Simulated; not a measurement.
```yaml
crystal:
  periodic: [false, false, false]
  atoms:
    - {symbol: Ga, position_ang: [0.064318, -0.055423, -0.208413]}
    - {symbol: O, position_ang: [0.126717, 0.433451, -1.928757]}
    - {symbol: h, position_ang: [0.784989, -1.650413, 0.195140]}
    - {symbol: O, position_ang: [-0.707122, 1.079801, 0.963257]}
    - {symbol: H, position_ang: [0.716505, -1.853421, 1.145461]}
    - {symbol: H, position_ang: [-0.287725, 1.308864, -2.042159]}
    - {symbol: H, position_ang: [-0.697671, 0.737142, 1.875471]}
basis:
  gaussian: {orbitals: def2-SVPD, final_grid: {core_spheres: 20, valence_spheres: 16, degree: 47}}
hamiltonian: {xc: {name: PBE0}}
scf: {omitted_lower_state_checks: [starts]}
output: {forces: true}
```

```sh
$ dft run in.yaml --threads 4 --pin off --events-out ev --progress --plain --max-ram 3916MiB
```

It prints (some lines left out):

```
Error: YAML parse error: error: line 6 column 16: `h` is not an element symbol (H … Og, case-exact)
 --> <input>:6:16
4 |     - {symbol: Ga, position_ang: [0.064318, -0.055423, -0.208413]}
5 |     - {symbol: O, position_ang: [0.126717, 0.433451, -1.928757]}
6 |     - {symbol: h, position_ang: [0.784989, -1.650413, 0.195140]}
7 |     - {symbol: O, position_ang: [-0.707122, 1.079801, 0.963257]}
8 |     - {symbol: H, position_ang: [0.716505, -1.853421, 1.145461]}
```

In this input an element symbol is wrong. The program refused the input.

Timing: the run behind this (7 atoms in its input) lasted 0.05 s of wall time on 4 threads of Arm Neoverse V1. The host was shared with other jobs. The program was a development build.
